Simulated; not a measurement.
Co(tmeda)(acac)2 (C₁₆H₃₀CoN₂O₄). Total charge 0; quartet. Geometry PBE-D4/def2-SVP, basis def2-TZVP.

| run | HOMO (eV) | LUMO (eV) |
| --- | --- | --- |
| A | -3.41 | -2.68 |
| B | -4.75 | -1.11 |
| C | -8.22 | 3.19 |
| D | -5.35 | -0.90 |
| E | -3.82 | -2.04 |
| F | -5.68 | -0.66 |

B3LYP takes the VWN-RPA correlation. Single mean-field runs in def2-TZVP are fitted with def2-universal-jkfit. The order of the spin states hangs on the level: the doublet lies 0.06 eV below the quartet at PBE-D4/def2-TZVP, but 0.52 eV above it at r2SCANh-D4/def2-TZVP.

HOMO and LUMO are taken over both spins.

**Question.** The runs used B3LYP, HF, PBE, PBE0, r2SCAN, r2SCANh. Estimate which is which.

**Answer.** A PBE (0 % exact exchange); B r2SCANh (10 % exact exchange); C HF (100 % exact exchange); D B3LYP (20 % exact exchange); E r2SCAN (0 % exact exchange); F PBE0 (25 % exact exchange). Exact exchange lowers occupied and raises empty levels; among semilocal functionals meta-GGAs tend to open the gap a little, and such runs are hard to tell apart. The gap grows from 0.73 eV (PBE) to 11.42 eV (HF).

Run times: 6 timed runs behind this (inputs of 53 atoms) needed 19 to 65 s of wall time each (median 25 s), on one NVIDIA H100 GPU, with 2 threads of AMD EPYC 7R13. The hosts and some GPUs were shared, so the times are rough. The program was a development build.
